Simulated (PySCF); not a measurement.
## Ionisation energy of Cf(84+) by level of theory

Cf(84+) [Ne] 3s2 3p2 (3P) → Cf(85+) [Ne] 3s2 3p1 (2P), as a difference of total energies. Calculation: PySCF 2.14, in an even-tempered Gaussian basis (16 s from 32 bohr⁻², ratio 2.5; 13 p from 41 bohr⁻², ratio 2.5; 4 d from 150 bohr⁻², ratio 2.7; 4 f from 230 bohr⁻², ratio 2.7); the spin-free X2C one-electron Hamiltonian (Gaussian nucleus). Correlated levels: outer shells: 1s2 frozen; virtual orbitals above 40 to 60 times the deepest correlated orbital energy dropped. The calculations carry no spin-orbit coupling.

```json
{"method": "UHF", "ionisation energy (eV)": "12446.2"}
{"method": "MP2 (outer shells)", "ionisation energy (eV)": "12447.2"}
{"method": "SCS-MP2 (outer shells)", "ionisation energy (eV)": "12447.0"}
{"method": "CCSD (outer shells)", "ionisation energy (eV)": "12447.2"}
{"method": "CCSD(T) (outer shells)", "ionisation energy (eV)": "12447.2"}
```

Spin-orbit coupling is strong in these open shells (close to jj coupling). The scalar numbers leave it out and a first-order estimate fails, so it can dominate the gap to the real levels.

Breit and QED terms and the two-electron picture change are absent.

For comparison: 13450 ± 200 eV (theoretical estimate listed by NIST; NIST Atomic Spectra Database, ionization energies).
